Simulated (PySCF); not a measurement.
# How methods differ on the ionisation energy of Ra⁺

Ra⁺ [Rn] 7s1 (2S) → Ra²⁺ [Rn] (1S), as a difference of total energies. All numbers are calculated (PySCF 2.14, the spin-free X2C one-electron Hamiltonian (Gaussian nucleus), in aug-cc-pwCVTZ-X2C). Correlated levels: valence and next inner shell: [Xe] 4f14 5d10 frozen. The calculations carry no spin-orbit coupling.

Task: Order these methods by the ionisation energy they give, lowest first.
A. CCSD (valence and next inner shell)
B. UHF
C. CCSD(T) (valence and next inner shell)
D. SCS-MP2 (valence and next inner shell)

Result: B (9.434 eV), D (9.887 eV), A (9.973 eV), C (10.015 eV).

Errors of the correlated levels include the incompleteness of this basis and the frozen core.

For comparison: 10.147 eV (measured; NIST Atomic Spectra Database, ionization energies).
